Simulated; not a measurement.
Species: Hf II. Configuration: [Kr] 4d10 4f14 5s2 5p5.75 5d1.25 6s2 (fractional occupations, a model configuration). Method: scalar-relativistic Kohn-Sham, PBEsol, spin-polarised, spherical densities, point nucleus; open shells are filled with parallel spins first (spin-orbit coupling, left out, can overturn this in heavy ions); computed with a radial shooting solver on a logarithmic mesh with Libxc functionals.

Radial electron density D(r) = 4 pi r^2 rho(r):

r (bohr)  D(r) (e/bohr)   spin D(r)
0.00202           19.48   -5.61e-07
0.002352          24.04  0.00000153
0.002738          29.43  0.00000563
0.003187          35.70   0.0000132
0.003711          42.85   0.0000265
0.00432           50.80   0.0000494
0.005029          59.38   0.0000879
0.005854          68.26    0.000151
0.006815          76.99    0.000254
0.007934          84.99    0.000418
0.009237          91.58    0.000675
0.01075           96.07     0.00107
0.01252           97.98     0.00165
0.01457           97.19     0.00250
0.01697           94.20     0.00368
0.01975           90.25     0.00526
0.02299           87.25     0.00726
0.02677           87.34     0.00964
0.03116           92.16      0.0122
0.03628           101.9      0.0147
0.04223           114.5      0.0169
0.04916           125.9      0.0186
0.05724           131.5      0.0204
0.06663           128.3      0.0236
0.07757           117.8      0.0301
0.08958           106.5      0.0405
0.1043            100.6      0.0546
0.1214            104.5      0.0659
0.1413            114.4      0.0646
0.1645            119.4      0.0434
0.1916            110.8     0.00765
0.223             89.90     -0.0203
0.2596            68.59     -0.0126
0.3022            59.14      0.0381
0.3518            62.91       0.100
0.4096            69.82       0.120
0.4768            68.87      0.0731
0.5551            57.76    -0.00328
0.6462            42.37     -0.0270
0.7523            29.41      0.0660
0.8758            21.27       0.274
1.02              16.47       0.532
1.187             12.76       0.751
1.382             9.176       0.865
1.609             5.988       0.857
1.873             3.686       0.753
2.18              2.345       0.597
2.538             1.647       0.426
2.955             1.213       0.268
3.44             0.8343       0.142
4.005            0.4889      0.0604
4.662            0.2325      0.0191
5.427           0.08776     0.00384
6.318           0.02556    0.000159
7.355          0.005490   -0.000175
8.563         0.0008314  -0.0000592

D(r) has 4 maxima, at r = 0.0129, 0.0586, 0.163, 0.437 bohr, and minima at 0.0247, 0.106, 0.310 bohr, inside which lie 1.90, 11.10, 29.86 electrons.

Time and hardware: the run behind this took 0.38 s on one thread (processor not recorded).
